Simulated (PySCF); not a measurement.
Spectrum to structure. Computed with PySCF 2.14.0, density-fitted response routines, TDDFT CAM-B3LYP/def2-SVPD, vertical, gas phase, core orbitals frozen in the response. Geometries: GFN2-xTB, one conformer each.

| state | E (eV) | λ (nm) | f |
| --- | --- | --- | --- |
| S1 | 5.13 | 241.7 | 0.011 |
| S2 | 5.90 | 210.3 | 0.021 |
| S3 | 6.09 | 203.5 | 0.0014 |
| S4 | 6.26 | 198.1 | 0.0081 |
| S5 | 6.50 | 190.6 | 0.096 |
| S6 | 6.80 | 182.3 | 0.011 |
| S7 | 6.96 | 178.2 | 0.042 |
| S8 | 7.03 | 176.4 | 0.114 |

Triplets computed (Tamm–Dancoff): 4.34, 4.76, 5.49 eV.

Question: Which candidate is it?
A. `CSc1ccnnn1`
B. `C1=C[Si@@H](NC)[SiH2]C1`
C. `CSc1nncnc1`
D. `CCC[SiH2][SiH2]C#N`
E. `Cl[SiH2]N1CCCC1`

Answer: B. Its S1 lies at 5.13 eV; the nearest of the others has S1 at 5.66 eV. S1 is HOMO→LUMO (94%). Löwdin shares by element: HOMO nitrogen 43%, silicon 26%, carbon 7% or more (atoms not listed hold the other 24%); LUMO silicon 32%, carbon 31% or more (atoms not listed hold the other 38%). At the same level the other candidates give, for their lowest levels:
- `CSc1cncnn1`: 3.31 eV (f 0.005); 4.20 eV (f 0.000); 4.38 eV (f 0.040); 5.30 eV (f 0.294); 5.53 eV (f 0.000); T1 2.63 eV; HOMO -8.24, LUMO -0.99 eV
- `CCC[SiH2][SiH2]C#N`: 6.99 eV (f 0.009); 7.08 eV (f 0.040); 7.34 eV (f 0.016); 7.53 eV (f 0.037); 7.59 eV (f 0.095); T1 5.90 eV; HOMO -9.83, LUMO 0.43 eV
- `Cl[SiH2]N1CCCC1`: 5.66 eV (f 0.004); 5.83 eV (f 0.012); 6.76 eV (f 0.010); 6.84 eV (f 0.019); 6.90 eV (f 0.019); T1 5.53 eV; HOMO -7.69, LUMO 1.16 eV
- `CSc1ccnnn1`: 3.57 eV (f 0.005); 4.10 eV (f 0.000); 4.44 eV (f 0.000); 4.80 eV (f 0.013); 4.86 eV (f 0.005); T1 2.62 eV; HOMO -8.46, LUMO -0.74 eV

Run times: 5 timed runs behind this (TDDFT CAM-B3LYP/def2-SVPD; inputs of 13 to 18 atoms) needed 30 s to 2.6 min of wall time each (median 94 s), on one thread of various Arm Neoverse and Intel Xeon processors (where recorded). Some hosts were shared with other jobs.
